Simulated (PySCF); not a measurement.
Cl3Hf (SMILES [Cl][Hf+]([Cl])[Cl]), charge +1, singlet, geometry from GFN2-xTB (such geometries of metal compounds can be far from the true shape) (the multiplicity is a formal guess) (core potentials on Hf).

Input for PySCF:
```python
from pyscf import gto, scf, dft

mol = gto.Mole()
mol.atom = '''
    Hf    0.095378    0.333715    0.205094
    Cl    1.799706   -0.738826   -0.753530
    Cl   -0.887153   -1.284577    1.383992
    Cl   -1.316508    0.610024   -1.499097
'''
mol.basis = 'def2-sv(p)'
mol.ecp = {'Hf': 'def2-sv(p)'}
mol.charge = 1
mol.spin = 0
mol.verbose = 4
mol.build()

mf = dft.RKS(mol)
mf.xc = 'pbe'
mf.kernel()
mf.analyze()
```

What HOMO-LUMO gap does PySCF with PBE/def2-SV(P) give?

3.73 eV

What is the computed HOMO energy (PBE/def2-SV(P))?

-13.21 eV

Give the total energy at the level PBE/def2-SV(P).

-1427.5414 Eh

What is the computed nuclear repulsion energy (PBE/def2-SV(P))?

277.1813 Eh

Predict the number of basis functions from PBE/def2-SV(P).

79
